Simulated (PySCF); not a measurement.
Structure with atom numbers: `[NH2:1][CH2:2][GeH2:3][C:4]([F:5])([F:6])[F:7]`. Hydrogens are named by the atom that carries them.

Geometry: PBE0-D3(BJ)/def2-SVP; GIAO shifts from PySCF 2.14.0 with density-fitted response routines, gas phase, non-relativistic, averaged over equivalent atoms.

At PBE0/pcSseg-1 (173 basis functions, 54 s wall time on 1 thread of an Arm Neoverse N1, shared host):
```
   atoms  δ (ppm)
      N1     28.0
      C4    138.2
      C2     30.1
     Ge3   -156.5
F5/F6/F7    -62.9
  H(Ge3)     4.22
   H(C2)     2.91
   H(N1)     0.30
```

References, each an isolated molecule treated in the same way: NH3 for 15N (σ = 265.67 ppm); TMS for 13C (σ = 184.41 ppm), 1H (σ = 31.27 ppm); 73Ge (σ = 1330.28 ppm) vs GeMe4; 19F (σ = 177.25 ppm) against CFCl3.

What do these become at HF/pcSseg-2?

Results:


| atoms | δ at HF/pcSseg-2 | change |
| --- | --- | --- |
| N1 | 13.8 | -14.2 |
| C4 | 124.2 | -14.0 |
| C2 | 24.2 | -5.9 |
| Ge3 | -127.4 | +29.1 |
| F5/F6/F7 | -41.7 | +21.2 |
| H(Ge3) | 3.96 | -0.26 |
| H(C2) | 2.53 | -0.38 |
| H(N1) | 0.60 | +0.30 |

Scale: 15N (260.75 ppm) against NH3; 13C (191.47 ppm) and 1H (31.68 ppm) against TMS; 73Ge (1492.80 ppm) against GeMe4; CFCl3 for 19F (245.28 ppm) (reference shieldings calculated alike).

The largest change is at Ge3 (germanium bonded to 2 C, 2 H). Cost: 363 basis functions, 110 s wall time on 1 thread of an Arm Neoverse N1, shared host.

Relativistic effects, spin–orbit coupling among them, are left out; they matter for Ge and for the light atoms bonded to it. Unscaled 19F shifts against computed CFCl3 carry errors that often reach 10 to 50 ppm. Experimental scales use liquid or dissolved standards, which lie at an offset from isolated NH3 (liquid NH3: subtract about 20 ppm).
